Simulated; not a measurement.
Basis-set extrapolation for `C=CCOC(C)=O` (PBE0-D4/def2-TZVP geometry, frozen core). Multiplicity 1, RHF reference.

|  | def2-TZVPP | def2-QZVPP |
| --- | --- | --- |
| HF | -343.854625 | -343.870166 |
| MP2 correlation | -1.281218 | -1.370960 |
| CCSD(T) correlation | -1.379412 | not run |

Energies in hartree. Use E(X) = E(∞) + A·exp(−7.88·√X) for Hartree–Fock and E(X) = E(∞) + B·X^(−2.97) for correlation, with X = 3 and 4, and add CCSD(T) minus MP2 of the smaller set to the MP2 limit.

Q: What is the CCSD(T) energy at the basis-set limit?

A: HF limit: -343.870166 + (-0.015541) × 0.13774 = -343.87231. MP2 limit: -1.370960 + (-0.089742) × 0.74074 = -1.43744. Higher-order term: -1.379412 − (-1.281218) = -0.09819. Total: -345.40794 hartree, 456.6 kJ/mol below CCSD(T)/def2-TZVPP.

Wall times of runs on this molecule (15 atoms): PBE0-D4/def2-TZVPP single point, 3.8 s; PBE0-D4/def2-TZVP relaxation, 2.2 min. They ran on one NVIDIA H100 GPU, with 2 threads of AMD EPYC 7R13. The hosts and some GPUs were shared, and the program was a development build.
